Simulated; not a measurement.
A structure relaxed at PBE-D4/def2-SVP, charge 0, singlet:

```xyz
31

Cu    0.6583    0.0992   -0.5584
N     2.4409    1.0191   -0.9577
C     3.4609    1.9088   -0.4804
C     2.4890    0.4274   -2.1567
C     3.6211    0.6206   -3.1403
N     1.4423   -0.3738   -2.3870
C     1.2874   -1.1307   -3.5963
H     4.4798    1.4478   -0.4327
H     3.2156    2.2352    0.5506
H     3.5691    2.8443   -1.0877
H     4.4028   -0.1538   -2.9850
H     4.1054    1.6081   -3.0170
H     3.2700    0.5265   -4.1860
H     0.3636   -1.7410   -3.5368
H     2.1266   -1.8442   -3.7960
H     1.1880   -0.5005   -4.5176
C    -0.6858   -0.1269    0.6020
N    -1.5808   -0.2734    1.3711
C    -2.6636   -0.4428    2.2951
C    -3.9579   -0.6776    1.4898
C    -2.3485   -1.6628    3.1841
C    -2.7795    0.8361    3.1493
H    -3.8684   -1.5842    0.8601
H    -4.8123   -0.8113    2.1823
H    -4.1710    0.1865    0.8306
H    -3.1705   -1.8183    3.9102
H    -1.4069   -1.5059    3.7457
H    -2.2420   -2.5783    2.5702
H    -2.9790    1.7177    2.5093
H    -1.8431    1.0174    3.7121
H    -3.6117    0.7308    3.8730
```

Question: Give its formula, name or SMILES.

Answer: Cu(amdMe)(CNtBu) (C9H18CuN3).

Question: Summarise the bond lengths by kind (pairs closer than 1.2 times the sum of covalent radii, bridged metal pairs left out).

Answer: 6 × C–N 1.19 to 1.44 Å; 4 × C–C 1.51 to 1.54 Å; 2 × Cu–N 2.05 Å; 1 × C–Cu 1.79 Å; 18 × C–H 1.11 to 1.12 Å. The metal has 3 neighbours: N 2.05 Å, N 2.05 Å, C 1.79 Å.

Timing: the PBE-D4/def2-SVP relaxation behind this (31 atoms in its input) took 31 s (wall time) on one NVIDIA H100 GPU, with 2 threads of AMD EPYC 7R13. Launch command: `dft run in.yaml --threads 2 --pin off --events-out ev --progress --plain --max-ram 32768MiB --backend cuda --devices 0, --max-vram 18GiB`. The host and GPU were shared, and the program was a development build.
